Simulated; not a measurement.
The numbers below are computed, except where a source is named.
Q: The mean radii <r> (bohr) of the occupied orbitals of an atom or ion are listed with their occupations. Level of theory: Dirac Kohn-Sham, LDA (Slater exchange, Perdew-Zunger correlation), spin-unpolarised, spherical densities, point nucleus (a radial shooting solver on a logarithmic mesh with Libxc functionals).

orbital  occ.      <r>
1s1/2       2  0.01432
2s1/2       2  0.05944
2p1/2       2  0.04834
2p3/2       4  0.05816
3s1/2       2   0.1547
3p1/2       2   0.1456
3p3/2       4   0.1633
3d3/2       4   0.1411
3d5/2       6   0.1464
4s1/2       2   0.3377
4p1/2       2   0.3366
4p3/2       4   0.3727
4d3/2       4   0.3711
4d5/2       6   0.3821
4f5/2       6   0.3761
4f7/2       8   0.3816
5s1/2       2   0.7138
5p1/2       2   0.7464
5p3/2       4   0.8264
5d3/2       4   0.9392
5d5/2       6   0.9679
6p1/2       2    1.731
6p3/2       4    1.933
6d3/2       2    2.632
7s1/2       1    3.487

Name the element and its charge. Open shells, if any, fill j = l - 1/2 first.

A: Z = 89, actinium, charge +2: Ac2+ in [Xe] 4f14 5d10 6p6 7s1 6d2. The 1s radius gives Z: for a bare nucleus <r> = (2 gamma + 1)/(2Z) with gamma = sqrt(1 - (Z/c)^2), 0.01416 bohr for Z = 89, and screening makes it slightly larger (0.01432 here). The occupations add up to 87, and the charge is Z minus that.

Timing: the calculation behind this took 0.19 s (wall time) on one thread (processor not recorded).
